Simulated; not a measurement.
Born–Oppenheimer molecular dynamics of CH₆N₂OSn (11 atoms, charge 0, multiplicity 1). It starts at the highest image of a converged band, a first-order saddle point between two minima.

Theory: RKS LDA/def2-SVP.

- ensemble: NVE (velocity Verlet)
- time step: 0.5 fs
- steps asked: 200
- starting velocities drawn for: 100 K
- seed: 3426

First frame:

```xyz
11
Properties=species:S:1:pos:R:3
N -0.284 0.441 1.328
C 0.883 0.189 0.634
N 1.112 -1.007 0.047
Sn 0.359 0.554 -1.802
O -1.542 0.421 -1.015
H -0.280 1.350 1.804
H -1.104 0.368 0.663
H 1.772 0.820 0.839
H 0.318 -1.638 0.273
H 0.859 -1.205 -1.381
H -2.027 -0.349 -1.369
```

Task: What does the run give?

Result: The run went to its last step.

- steps done: 200
- time covered: 100 fs
- mean temperature over the second half: 525 K
- spread of the potential energy over the second half: 10.0 meV per atom
- mean potential energy of the second half above the start: -45.0 meV per atom

The conserved energy stayed within 0.33 meV per atom of its start (net change -0.056 meV per atom), so the integration is sound. The kinetic energy rose, since the run started high on the potential surface and went downhill. A run of 0.1 ps of so small a system gives no equilibrium averages. The orbitals stay closed-shell, which can raise the energy where a bond breaks towards radicals; this wasn't checked here.

Task: What happens to the structure?

Result: Between its relaxed ends the band would form C2–Sn4, N3–H10 and break Sn4–H10. These pairs go: C2–Sn4 2.52 → 2.23 Å, N3–H10 1.46 → 1.06 Å, Sn4–H10 1.88 → 3.39 Å. In the last frame they stand as after the step (other bonds may differ from the relaxed reactants and products). It ends as one piece, CH6N2OSn. Pairs count as bonded within 1.25 times the sum of covalent radii (0.12 Å more for H–H). The details hang on the random start.

Task: How do temperature and energy run in time?

Result: 
```
time (fs)  T (K)  potential energy less start (eV)  conserved less start (meV/atom)
        0    100                             0.000                             0.00
        3     61                             0.046                             0.08
        6     52                             0.057                             0.06
        9     55                             0.053                             0.04
       12     52                             0.057                             0.09
       15    119                            -0.021                             0.05
       18    252                            -0.177                             0.05
       21    335                            -0.272                             0.09
       24    569                            -0.548                            -0.18
       27    504                            -0.468                             0.13
       30    796                            -0.812                            -0.18
       33    879                            -0.907                            -0.07
       36    722                            -0.723                             0.06
       39    772                            -0.782                            -0.02
       42    836                            -0.856                             0.03
       45    728                            -0.733                            -0.15
       48    428                            -0.380                             0.11
       51    520                            -0.490                            -0.20
       54    621                            -0.608                            -0.12
       57    646                            -0.635                            -0.01
       60    649                            -0.640                            -0.10
       63    431                            -0.383                             0.25
       66    567                            -0.545                            -0.16
       69    509                            -0.474                             0.08
       72    501                            -0.468                            -0.14
       75    387                            -0.335                            -0.15
       78    331                            -0.267                             0.13
       81    573                            -0.553                            -0.23
       84    493                            -0.457                             0.01
       87    459                            -0.417                             0.02
       90    546                            -0.519                            -0.06
       93    551                            -0.523                             0.07
       96    563                            -0.540                            -0.05
       99    601                            -0.582                             0.05
```

Time of the run: 2.3 min on 2 threads of Intel(R) Xeon(R) 6975P-C (Granite Rapids), on a shared host, peak memory 0.19 GiB.
